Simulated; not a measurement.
Values are calculated unless marked as measured or tabulated.
Zr4+, configuration [Ar] 3d10 4s1.5 4p6 4f0.5 (fractional occupations, a model configuration).

Code: a radial shooting solver on a logarithmic mesh with Libxc functionals. Model: scalar-relativistic Kohn-Sham, PW91, spin-polarised, spherical densities, finite nucleus; open shells are filled with parallel spins first (spin-orbit coupling, left out, can overturn this in heavy ions); Fermi nuclear charge, rms radius 4.2694 fm.

Energy parts (hartree):
part                       energy
total                 -3594.86357
kinetic                3696.34096
electron-nucleus      -8592.67650
Hartree                1414.58547
exchange-correlation   -113.11349

Orbitals (lengths in bohr, moments of r in powers of bohr):
orbital  occ.  eigenvalue (hartree)      <r^4>      <r>
1s up       1             -656.9469  8.871e-06  0.03707
1s down     1             -656.9433  8.871e-06  0.03707
2s up       1             -92.58455   0.001673   0.1626
2s down     1             -92.58199   0.001673   0.1626
2p up       3             -82.76953   0.001201   0.1417
2p down     3             -82.76691   0.001201   0.1417
3s up       1             -16.65398    0.09025   0.4582
3s down     1             -16.64943    0.09016   0.4582
3p up       3             -13.45554     0.1015   0.4617
3p down     3             -13.45071     0.1013   0.4616
3d up       5              -8.20504     0.1200   0.4516
3d down     5              -8.19980     0.1195   0.4513
4s up       1              -3.67126      3.651    1.179
4s down   0.5              -3.64301      3.655    1.179
4p up       3              -2.82287      5.603    1.298
4p down     3              -2.79473      5.626    1.299
4d up       0              -1.60401      16.60    1.659
4d down     0              -1.57812      16.70    1.664
5s up       0              -1.29738      88.55    2.667
5s down     0              -1.27630      82.97    2.636
4f up     0.5              -0.71059      184.6    3.014

The highest occupied level is 4f up at -19.336 eV. The configuration is held as typed, so some empty levels lie below it. Spin moment in Bohr magnetons: 1.

Timing: the run behind this needed 0.32 s on one thread (processor not recorded).
